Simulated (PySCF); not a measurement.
## A single-point calculation

PtH2(CO)2 (singlet). PySCF 2.14.0, RKS B3LYP, Pt def2-SVP with ECP60, H def2-SVP, C def2-SVP, O def2-SVP; non-relativistic Hamiltonian with scalar-relativistic core potentials where named; density fitting; no spin-orbit coupling. Purpose: singlet excitations, Tamm-Dancoff B3LYP.

```python
mol = gto.M(atom='''
Pt     0.16232     0.16232    -0.00000
H      1.76994     0.34752    -0.00000
H      0.34752     1.76994    -0.00000
C     -1.78840     0.41443    -0.00000
O     -2.91146     0.66930    -0.00000
C      0.41443    -1.78840     0.00000
O      0.66930    -2.91146     0.00000''',
    basis={'Pt': 'def2-SVP', 'H': 'def2-SVP', 'C': 'def2-SVP', 'O': 'def2-SVP'},
    ecp={'Pt': 'def2-SVP'},
    charge=0, spin=0)
mf = dft.RKS(mol, xc='B3LYP')
mf.grids.atom_grid = (50, 194)
mf = mf.density_fit()  # fitting sets: Pt def2-universal-JKFIT, H def2-universal-JKFIT, C def2-universal-JKFIT, O def2-universal-JKFIT
mf.conv_tol = 1e-08; mf.max_cycle = 55
mf.kernel(dm0)  # dm0: converged density of the relaxed state
td = mf.TDA(); td.nstates = 8; td.kernel()
```

Run from Python with OMP_NUM_THREADS=2; the lines above give its settings. Where DIIS fails, smearing, a level shift and second-order steps follow.
It took 25 s on 2 threads of Arm Neoverse V1, on a shared host, from an already converged density.

(1) Where do the frontier levels lie, over both spins?

(2) What are the Mulliken charges and spins?

(3) Which singlet excitations follow (Tamm-Dancoff, 8 states)?

The geometry was relaxed with BP86 (Pt def2-SVP with ECP60, H def2-SVP, C def2-SVP, O def2-SVP).

## Answers

(1) HOMO -7.76 eV, LUMO -2.60 eV. 

(2) 
| atom | charge (e) | spin (e) |
| --- | --- | --- |
| Pt1 | 0.043 | 0.000 |
| H2 | -0.025 | 0.000 |
| H3 | -0.025 | 0.000 |
| C4 | 0.029 | 0.000 |
| O5 | -0.026 | 0.000 |
| C6 | 0.029 | 0.000 |
| O7 | -0.026 | 0.000 |

(3) 
```tsv
state	eV	oscillator strength
1	4.15	0.0581
2	4.83	0.0018
3	4.99	0.0055
4	5.21	0.0132
5	5.29	0.0269
6	5.33	0.0000
7	5.55	0.0124
8	5.73	0.0000
```
Functionals without range separation put charge-transfer states too low; the basis has no diffuse functions.
